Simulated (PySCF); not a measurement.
## Computed properties of C5H7F, SMILES C=C(F)/C=C/C

(3E)-2-fluoropenta-1,3-diene (C5H7F), SMILES C(=C\C(F)=C)/C. The structure is a stationary point at PBE0-D3(BJ)/def2-SVP. The values are those of a single conformer. All values are computed for the isolated molecule unless a solvent is named; none is compared with measurement here.

**Structure.** The optimised structure has Cs symmetry. All 33 harmonic modes at PBE0-D3(BJ)/def2-SVP (PySCF) are real, so it is a minimum. With heavy atoms numbered as in [CH2:1]=[C:2]([F:3])/[CH:4]=[CH:5]/[CH3:6], the shortest bond between them is C1–C2 at 1.337 Å and the longest C5–C6 at 1.488 Å.

**Vibrations.** The strongest infrared lines (harmonic, unscaled, degenerate partners summed) lie at 1775 cm⁻¹ (68 km/mol, C 92 %), 1378 cm⁻¹ (63 km/mol, C 58 %, H 34 %), 1717 cm⁻¹ (41 km/mol, C 91 %, H 8 %). The softest mode is at 130 cm⁻¹ and the zero-point energy is 66.5 kcal/mol.

**Electronic structure.** M06-2X/def2-TZVP (PySCF) places the frontier levels at -7.77 and 0.01 eV, a gap of 7.78 eV, and gives a dipole moment of 1.63 D and a mean polarisability of 66.7 bohr³. PBE/def2-TZVP (PySCF) at the same geometry gives -5.61 and -1.75 eV, so its gap is 3.92 eV narrower. An orbital gap is neither the optical nor the fundamental gap.

**Excitations.** TDDFT-B3LYP/def2-SVPD (PySCF) has S1 at 5.58 eV (222 nm, f = 0.750, bright); the most intense of the 10 singlets computed lies at 5.58 eV (f = 0.75). T1 (TDA) is at 3.16 eV. TDDFT-PBE/def2-SVPD (PySCF) puts S1 at 5.35 eV. No vertical singlet excitation falls in the visible range (under 3.1 eV).

**NMR.** GIAO shifts at PBE0/pcSseg-1 (PySCF) (non-relativistic, atoms alike by connectivity averaged): ¹³C from 23.0 to 172.5 ppm against TMS; ¹H from 2.2 to 6.5 ppm against TMS; ¹⁹F at -121.4 ppm against CFCl3.

**Solvation.** SMD-M06-2X/6-31G* (PySCF) gives 0.9 kcal/mol in water, -3.7 kcal/mol in acetone, -2.7 kcal/mol in N,N-dimethylformamide (1 M in both phases, gas-phase geometry); of these solvents acetone holds the molecule best.
